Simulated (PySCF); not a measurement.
C$_{4}$H$_{5}$FO$_{2}$, singlet, at a GFN2-xTB geometry; PySCF with HF/6-31G, IEF-PCM(water).

The PySCF input:
```python
from pyscf import gto, scf, solvent

mol = gto.Mole()
mol.atom = '''
    C    -2.150147   -0.550855   -0.734403
    C    -1.074040   -0.499828    0.035761
    F    -1.027936   -1.139241    1.217554
    C     0.162042    0.252535   -0.322443
    O     0.281420    0.878372   -1.345647
    O     1.097862    0.146329    0.615876
    C     2.316468    0.830112    0.366038
    H    -2.147640   -0.026235   -1.671736
    H    -3.026730   -1.103142   -0.447157
    H     2.942293    0.661779    1.238241
    H     2.793819    0.434918   -0.532996
    H     2.129491    1.896462    0.224112
'''
mol.basis = '6-31g'
mol.charge = 0
mol.spin = 0
mol.verbose = 4
mol.build()

mf = scf.RHF(mol)
mf = mf.PCM()
mf.with_solvent.method = 'IEF-PCM'
mf.with_solvent.eps = 78.3553
mf.kernel()
mf.analyze()
```

**Question.** What does PySCF print? Leave out banner, timings and long lists.

**Answer.** 
```
PySCF version 2.14.0

[INPUT] verbose = 4
[INPUT] num. atoms = 12
[INPUT] num. electrons = 54
[INPUT] charge = 0
[INPUT] spin (= nelec alpha-beta = 2S) = 0
[INPUT] symmetry False subgroup None
[INPUT] Mole.unit = angstrom
[INPUT] Symbol           X                Y                Z      unit          X                Y                Z       unit  Magmom
[...]
nuclear repulsion = 302.691431772018
number of shells = 45
number of NR pGTOs = 174
number of NR cGTOs = 73
basis = 6-31g
ecp = {}

******** <class 'pyscf.solvent._attach_solvent.PCMRHF'> ********
method = PCMRHF
initial guess = minao
damping factor = 0
level_shift factor = 0
DIIS = <class 'pyscf.scf.diis.CDIIS'>
diis_start_cycle = 1
diis_space = 8
diis_damp = 0
SCF conv_tol = 1e-09
SCF conv_tol_grad = None
SCF max_cycles = 50
direct_scf = True
direct_scf_tol = 1e-13
******** <class 'pyscf.solvent.pcm.PCM'> (In testing) ********

WARN: PCM is an experimental feature. It is still in testing.
Features and APIs may be changed in the future.

lebedev_order = 29 (302 grids per sphere)
eps = 78.3553
frozen = False
Set gradient conv threshold to 3.16228e-05
Initial guess from minao.
PCM E_diel = -0.000469481402596289
Solvent Energy = -0.000469481402596289
init E= -404.931362249089
[...]
PCM E_diel = -0.0230820088877623
Solvent Energy = -0.0230820088877623
cycle= 1 E= -403.160146098006  delta_E= 1.77  |g|= 0.894  |ddm|= 3.39
[...]
PCM E_diel = -0.0129764941868167
Solvent Energy = -0.0129764941868167
cycle= 2 E= -403.290233184117  delta_E= -0.13  |g|= 0.621  |ddm|= 1.41
[...]
PCM E_diel = -0.0152608357293238
Solvent Energy = -0.0152608357293238
cycle= 3 E= -403.363080110137  delta_E= -0.0728  |g|= 0.0737  |ddm|= 0.585
[...]
PCM E_diel = -0.0151160602992974
Solvent Energy = -0.0151160602992974
cycle= 4 E= -403.365045607136  delta_E= -0.00197  |g|= 0.0348  |ddm|= 0.12
[...]
PCM E_diel = -0.0151953234965068
Solvent Energy = -0.0151953234965068
cycle= 5 E= -403.365408538111  delta_E= -0.000363  |g|= 0.00999  |ddm|= 0.0476
[...]
PCM E_diel = -0.0152269670462454
Solvent Energy = -0.0152269670462454
cycle= 6 E= -403.365469457734  delta_E= -6.09e-05  |g|= 0.00467  |ddm|= 0.0209
[...]
PCM E_diel = -0.0152322892272062
Solvent Energy = -0.0152322892272062
cycle= 7 E= -403.36548560859  delta_E= -1.62e-05  |g|= 0.00117  |ddm|= 0.0148
[...]
PCM E_diel = -0.0152283571972711
Solvent Energy = -0.0152283571972711
cycle= 8 E= -403.365486679083  delta_E= -1.07e-06  |g|= 0.000403  |ddm|= 0.00331
[...]
PCM E_diel = -0.0152246358415406
Solvent Energy = -0.0152246358415406
cycle= 9 E= -403.365486779356  delta_E= -1e-07  |g|= 0.000139  |ddm|= 0.000902
[...]
PCM E_diel = -0.0152236133229255
Solvent Energy = -0.0152236133229255
cycle= 10 E= -403.365486789132  delta_E= -9.78e-09  |g|= 3.69e-05  |ddm|= 0.000274
[...]
PCM E_diel = -0.0152232386631049
Solvent Energy = -0.0152232386631049
cycle= 11 E= -403.365486789944  delta_E= -8.12e-10  |g|= 1.5e-05  |ddm|= 7.81e-05
[...]
PCM E_diel = -0.0152230993668736
Solvent Energy = -0.0152230993668736
Extra cycle  E= -403.365486790041  delta_E= -9.7e-11  |g|= 7.74e-06  |ddm|= 2.53e-05
converged SCF energy = -403.365486790041
**** SCF Summaries ****
Total Energy =                        -403.365486790041075
Nuclear Repulsion Energy =             302.691431772017552
One-electron Energy =                -1154.241705784280839
Two-electron Energy =                  448.200010321589048
Two-electron Coulomb Energy =          497.228956680406611
DFT Exchange-Correlation Energy =      -49.028946358817564
HOMO-LUMO gap [eV] =                    13.238512505040426
**** MO energy ****
[...]
 ** Mulliken pop on meta-lowdin orthogonal AOs  **
 ** Mulliken pop  **
 ** Mulliken atomic charges  **
charge of    0C =     -0.18554
charge of    1C =      0.22726
charge of    2F =     -0.30997
charge of    3C =      0.55406
charge of    4O =     -0.53021
charge of    5O =     -0.39151
charge of    6C =     -0.08269
charge of    7H =      0.16332
charge of    8H =      0.16147
charge of    9H =      0.14068
charge of   10H =      0.12645
charge of   11H =      0.12667
Dipole moment(X, Y, Z, Debye): -0.01523,  0.25392, -0.46903
```
